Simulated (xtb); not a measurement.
CH$_{3}$BO, charge -1, doublet, from a rough starting geometry (a state made from the parent by changing its charge; the spin is typed, not shown lowest); GFN2-xTB run with xtb.

Input for xtb:
```
$ xtb mol.xyz --gfn 2 --chrg -1 --uhf 1 --opt vtight --json

# file mol.xyz
6

B     -0.48351224    -0.00872892    -0.13231156
H     -1.06282953    -0.43746679     0.77635201
H     -0.87579073     1.05773695    -0.49342146
H     -0.52566418    -0.78611269    -1.08880744
O      1.96167001     0.16035013     0.66347435
C      0.88724181     0.06339558     0.28450658
```

Q: Predict the main parts of the log of this xtb run.

A: 
```
   ID    Z sym.   atoms
    1    5 B      1
    2    1 H      2-4
    3    8 O      5
    4    6 C      6

           -------------------------------------------------
          |                Calculation Setup                |
           -------------------------------------------------

           -------------------------------------------------
          |                 G F N 2 - x T B                 |
           -------------------------------------------------

          ...................................................
          :                      SETUP                      :
          :.................................................:
          :  # basis functions                  15          :
          :  # atomic orbitals                  15          :
          :  # shells                            9          :
          :  # electrons                        17          :
          :  max. iterations                   250          :
          :  Hamiltonian                  GFN2-xTB          :
          :  restarted?                      false          :
          :  GBSA solvation                  false          :
          :  PC potential                    false          :
          :  electronic temp.          300.0000000     K    :
          :  accuracy                    1.0000000          :
          :  -> integral cutoff          0.2500000E+02      :
          :  -> integral neglect         0.1000000E-07      :
          :  -> SCF convergence          0.1000000E-05 Eh   :
          :  -> wf. convergence          0.1000000E-03 e    :
          :  Broyden damping             0.4000000          :
          :  net charge                         -1          :
          :  unpaired electrons                  1          :
          ...................................................

 iter      E             dE          RMSdq      gap      omega  full diag
   1     -9.0151651 -0.901517E+01  0.983E+00    0.11       0.0  T
   2     -9.1559273 -0.140762E+00  0.572E+00    0.08       1.0  T
   3     -9.1676046 -0.116773E-01  0.252E+00    0.06       1.0  T
   4     -9.1698817 -0.227711E-02  0.922E-01    0.05       1.0  T
   5     -9.1707092 -0.827500E-03  0.608E-01    0.06       1.0  T
   6     -9.1724857 -0.177652E-02  0.198E-01    0.05       1.0  T
   7     -9.1726738 -0.188071E-03  0.937E-02    0.05       1.0  T
   8     -9.1727214 -0.476490E-04  0.133E-02    0.05       3.1  T
   9     -9.1727214  0.430101E-07  0.644E-03    0.05       6.3  T
  10     -9.1727216 -0.198609E-06  0.262E-03    0.05      15.6  T
  11     -9.1727216 -0.361314E-07  0.176E-04    0.05     231.7  T
  12     -9.1727216  0.388429E-09  0.255E-04    0.05     160.3  T

   *** convergence criteria satisfied after 12 iterations ***

         :::::::::::::::::::::::::::::::::::::::::::::::::::::
         ::                     SUMMARY                     ::
         :::::::::::::::::::::::::::::::::::::::::::::::::::::
         :: total energy              -9.049510277071 Eh    ::
         :: gradient norm              0.218490802476 Eh/a0 ::
         :: HOMO-LUMO gap              0.053999309124 eV    ::
         ::.................................................::
         :: SCC energy                -9.172721501748 Eh    ::
         :: -> isotropic ES            0.178293601137 Eh    ::
         :: -> anisotropic ES          0.010986546903 Eh    ::
         :: -> anisotropic XC          0.000806790788 Eh    ::
         :: -> dispersion             -0.003581993654 Eh    ::
         :: repulsion energy           0.123211224677 Eh    ::
         :: add. restraining           0.000000000000 Eh    ::
         :: total charge              -1.000000000000 e     ::
         :::::::::::::::::::::::::::::::::::::::::::::::::::::

      -----------------------------------------------------------
     |                   =====================                   |
     |                        A N C O P T                        |
[...]
 * total energy  :    -9.0803060 Eh     change       -0.9338460E-04 Eh
 * total energy  :    -9.0803404 Eh     change       -0.3439393E-04 Eh
 * total energy  :    -9.0803631 Eh     change       -0.2265849E-04 Eh
 * total energy  :    -9.0803711 Eh     change       -0.8009741E-05 Eh
 * total energy  :    -9.0803736 Eh     change       -0.2509218E-05 Eh
 * total energy  :    -9.0803756 Eh     change       -0.1989134E-05 Eh
 * total energy  :    -9.0803789 Eh     change       -0.3341045E-05 Eh
 * total energy  :    -9.0803832 Eh     change       -0.4303598E-05 Eh
 * total energy  :    -9.0803846 Eh     change       -0.1401464E-05 Eh
 * total energy  :    -9.0803853 Eh     change       -0.6836402E-06 Eh
 * total energy  :    -9.0803855 Eh     change       -0.2468231E-06 Eh
 * total energy  :    -9.0803855 Eh     change       -0.2419712E-08 Eh
   *** GEOMETRY OPTIMIZATION CONVERGED AFTER 32 ITERATIONS ***
         :: total energy              -9.080385543370 Eh    ::
[...]
         :: total charge              -1.000000000000 e     ::
         :::::::::::::::::::::::::::::::::::::::::::::::::::::

           -------------------------------------------------
          |                Property Printout                |
           -------------------------------------------------

    * Orbital Energies and Occupations

         #    Occupation            Energy/Eh            Energy/eV
      -------------------------------------------------------------
         1        2.0000           -0.4788157             -13.0292
         2        2.0000           -0.3586346              -9.7589
         3        2.0000           -0.2915650              -7.9339
         4        2.0000           -0.2883043              -7.8452
         5        2.0000           -0.2653209              -7.2198
         6        2.0000           -0.2021435              -5.5006
         7        2.0000           -0.1823561              -4.9622
         8        2.0000           -0.1747064              -4.7540
         9        1.0000           -0.0401306              -1.0920 (HOMO)
        10        0.0000           -0.0123317              -0.3356 (LUMO)
        11                          0.4016444              10.9293
        12                          0.4652509              12.6601
        13                          0.4814983              13.1022
        14                          0.6194745              16.8568
        15                          0.8242711              22.4296
      -------------------------------------------------------------
                  HL-Gap            0.0277989 Eh            0.7564 eV
             Fermi-level           -0.0668249 Eh           -1.8184 eV

     #   Z          covCN         q      C6AA      α(0)
     1   5 B        3.639     0.180    19.270     7.154
     2   1 H        0.913    -0.247    15.148     6.088
     3   1 H        0.915    -0.231    13.504     5.748
     4   1 H        0.915    -0.253    15.841     6.225
     5   8 O        0.855    -0.430    22.290     6.330
     6   6 C        1.751    -0.019    31.799     9.120

 Mol. C6AA /au·bohr⁶  :        687.441357
 Mol. C8AA /au·bohr⁸  :      14169.469953
 Mol. α(0) /au        :         40.664864

Wiberg/Mayer (AO) data.
largest (>0.10) Wiberg bond orders for each atom

 ---------------------------------------------------------------------------
     #   Z sym  total        # sym  WBO       # sym  WBO       # sym  WBO
 ---------------------------------------------------------------------------
     1   5 B    3.619 --     4 H    0.905     2 H    0.897     6 C    0.894
                             3 H    0.879
     2   1 H    0.938 --     1 B    0.897
     3   1 H    0.947 --     1 B    0.879
     4   1 H    0.936 --     1 B    0.905
     5   8 O    2.124 --     6 C    2.032
     6   6 C    3.011 --     5 O    2.032     1 B    0.894
 ---------------------------------------------------------------------------

Topologies differ in total number of bonds
Writing topology from bond orders to xtbtopo.mol

molecular dipole:
                 x           y           z       tot (Debye)
 q only:       -0.525      -0.070      -0.487
   full:       -0.547      -0.045      -0.309       1.602
molecular quadrupole (traceless):
                xx          xy          yy          xz          yz          zz
 q only:       -4.708      -1.220       3.453      -4.404      -0.588       1.255
  q+dip:       -5.079      -1.238       3.839      -4.385      -0.635       1.240
   full:       -5.333      -1.427       4.596      -4.500      -0.709       0.737

optimized geometry written to: xtbopt.xyz

           -------------------------------------------------
          | TOTAL ENERGY               -9.080385543370 Eh   |
          | GRADIENT NORM               0.000042553915 Eh/α |
          | HOMO-LUMO GAP               0.756446294502 eV   |
           -------------------------------------------------

normal termination of xtb
```
